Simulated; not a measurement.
Other settings, tried on Mo3Se8 (the lowest singlet isomer of a short search).

```yaml
crystal:
  periodic: [false, false, false]
  atoms:
    - {symbol: Mo, position_ang: [-2.058440, 2.878585, -0.221216]}
    - {symbol: Mo, position_ang: [-0.082888, 0.948190, -0.211406]}
    - {symbol: Mo, position_ang: [1.308427, -1.500856, 0.316492]}
    - {symbol: Se, position_ang: [-1.411044, 1.609611, -2.151875]}
    - {symbol: Se, position_ang: [-3.926540, 1.961290, 0.616584]}
    - {symbol: Se, position_ang: [2.186170, 0.497532, -0.821779]}
    - {symbol: Se, position_ang: [-1.100483, -0.981969, 0.680354]}
    - {symbol: Se, position_ang: [2.213589, -1.586567, 2.373222]}
    - {symbol: Se, position_ang: [2.564196, -2.789620, -1.454567]}
    - {symbol: Se, position_ang: [-0.318775, 2.720344, 1.434598]}
    - {symbol: Se, position_ang: [0.625798, -3.756550, -0.560398]}
basis:
  gaussian: {orbitals: def2-mTZVP}
hamiltonian: {xc: {name: PBE0}, dispersion: d4}
output: {forces: true}
```

```sh
$ dft run in.yaml --threads 2 --pin off --events-out ev --progress --plain --max-ram 31744MiB --backend cuda --devices 0, --max-vram 18GiB
```

Shortened log:

```
Functional definition: PBE0
3748 factors; integrals over basis functions are off by at most 4.0e-4 eV
mean field evaluation 1: about -528302.8354 eV, gradient 7.3e1 eV
mean field evaluation 2: about -528132.6660 eV, gradient 2.3e2 eV
mean field evaluation 4: about -528309.3692 eV, gradient 4.8e1 eV
mean field evaluation 8: about -528311.5090 eV, gradient 3.9e1 eV
mean field evaluation 16: about -528300.0526 eV, gradient 5.3e1 eV
mean field evaluation 32: about -528314.6396 eV, gradient 1.2e0 eV
mean field -528314.71569845 eV, -19415.2076973420 hartree, gradient 4.4e-5 eV, S^2 0.000000; 4 other end points of the search recorded, 0 dependent functions left out
reference -528314.71574809 eV, -19415.2076991663 hartree; 157, 157 occupied and 230, 230 virtual orbitals, 3748 factors
Total energy: -528315.89638888 eV, -19415.2510869151 hartree
Atom 0 at    -2.058440     2.878585    -0.221216 Å, force    -0.244363    -0.384167     0.215609 eV/Å
Atom 1 at    -0.082888     0.948190    -0.211406 Å, force     0.259601    -0.438843    -0.004944 eV/Å
Atom 2 at     1.308427    -1.500856     0.316492 Å, force    -0.065834     0.033514    -0.027839 eV/Å
Atom 3 at    -1.411044     1.609611    -2.151875 Å, force     0.063207     0.113767     0.386476 eV/Å
Atom 4 at    -3.926540     1.961290     0.616584 Å, force     0.513415     0.240560    -0.209079 eV/Å
Atom 5 at     2.186170     0.497532    -0.821779 Å, force    -0.584650    -0.036359     0.318610 eV/Å
Atom 6 at    -1.100483    -0.981969     0.680354 Å, force     0.483445     0.229648    -0.185321 eV/Å
Atom 7 at     2.213589    -1.586567     2.373222 Å, force    -0.146839     0.026464    -0.420171 eV/Å
Atom 8 at     2.564196    -2.789620    -1.454567 Å, force    -0.282990    -0.017602     0.288083 eV/Å
Atom 9 at    -0.318775     2.720344     1.434598 Å, force    -0.204815    -0.072701    -0.361309 eV/Å
Atom 10 at     0.625798    -3.756550    -0.560398 Å, force     0.209825     0.305718    -0.000116 eV/Å
Dipole moment:    -0.801627     1.486781    -0.185502 e Å
```

Run time 19 s (2 threads of AMD EPYC 7R13 on a shared host and a share (18 GiB) of an NVIDIA H100 80GB HBM3), peak host memory 2 GiB.

In the def2 sets Mo takes a core potential; there is no spin–orbit coupling. The restricted singlet is unstable towards broken spin symmetry at other levels; at RKS PBE0/def2-mTZVP this wasn't settled.
